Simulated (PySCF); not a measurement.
Cost against size for one kind of job: PBE0-D3(BJ)/def2-SVP geometry optimisation, gas phase in PySCF 2.14.0; work: geometry optimisation from a GFN2-xTB start. Hardware: an Arm Neoverse V2 with one thread, shared host. Other jobs ran on the host; a repeat could differ by tens of per cent or more.

```json
{"species (SMILES)": "C[SiH2]Cl", "atoms": "8", "electrons": "42", "basis functions": "75", "SCF cycles": "25", "gradient evaluations": "4", "wall time": "?"}
{"species (SMILES)": "[H]/N=C(/C)C#N", "atoms": "9", "electrons": "36", "basis functions": "90", "SCF cycles": "36", "gradient evaluations": "5", "wall time": "9.7 s"}
{"species (SMILES)": "C=N/N=C\\CC", "atoms": "14", "electrons": "46", "basis functions": "124", "SCF cycles": "125", "gradient evaluations": "17", "wall time": "?"}
{"species (SMILES)": "C=C(Br)/C(C)=C/CF", "atoms": "16", "electrons": "88", "basis functions": "170", "SCF cycles": "67", "gradient evaluations": "10", "wall time": "2.1 min"}
{"species (SMILES)": "ClCC1=CC2(C=C1)CC2", "atoms": "18", "electrons": "74", "basis functions": "175", "SCF cycles": "55", "gradient evaluations": "8", "wall time": "1.7 min"}
{"species (SMILES)": "C[P+](C)(C)[Al-]([Cl])([Cl])[Cl]", "atoms": "17", "electrons": "106", "basis functions": "177", "SCF cycles": "62", "gradient evaluations": "10", "wall time": "2.6 min"}
{"species (SMILES)": "C1C[C@H]2CCC[C@@H](C1)C2", "atoms": "25", "electrons": "70", "basis functions": "206", "SCF cycles": "22", "gradient evaluations": "4", "wall time": "?"}
```

Q: Estimate the withheld figures.

A: `C[SiH2]Cl`: 5.3 s; `C=N/N=C\CC`: 56 s; `C1C[C@H]2CCC[C@@H](C1)C2`: 88 s.

Q: With all rows, how does the wall time grow with the number of basis functions N?

A: A straight line through log(time) against log(N) has slope 3.3 between N = 75 and 206, and the rows scatter about it by a factor of about 1.6 (standard error of the fit). This is a fit to these rows, whose iteration counts differ, not the method's formal scaling.

Q: Which species took longest, and how many times the shortest run?

A: `C[P+](C)(C)[Al-]([Cl])([Cl])[Cl]`, at 2.6 min: about 29 times the shortest (5.3 s).
